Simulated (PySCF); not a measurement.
B(H)2(Me)(OH2) (CH7BO), SMILES CB.O (of its parts, which are bonded in the computed structure), neutral, multiplicity 1.

Coordinates come from a PBE0-D3(BJ)/def2-TZVP optimisation.

Level of theory: PySCF 2.14.0 with TDDFT-PBE0/def2-SVPD.

Vertical excitations. Isolated molecule, no solvent.

```csv
state,energy (eV),λ (nm),f,main pairs
S1,5.99,207,0.002,HOMO→LUMO 99 %
S2,6.57,189,0.003,HOMO−1→LUMO 99 %
S3,7.61,163,0.001,HOMO→LUMO+1 98 %
S4,7.95,156,0.025,HOMO→LUMO+2 98 %
S5,8.14,152,0.067,HOMO−1→LUMO+1 88 %
S6,8.32,149,0.096,HOMO−2→LUMO 85 %
S7,8.53,145,0.018,HOMO−1→LUMO+2 95 %
S8,8.72,142,0.074,HOMO→LUMO+3 95 %
S9,8.90,139,0.003,HOMO−3→LUMO 93 %
S10,9.05,137,0.046,HOMO→LUMO+5 85 %
T1,5.84,212,0,HOMO→LUMO 97 %
T2,6.43,193,0,HOMO−1→LUMO 97 %
T3,7.46,166,0,"HOMO→LUMO+1 80 %, HOMO→LUMO+2 14 %"
T4,7.69,161,0,"HOMO→LUMO+2 77 %, HOMO→LUMO+1 16 %"
```
Triplets are in the Tamm–Dancoff approximation, which puts them higher than full response would, so one can lie above its singlet here.
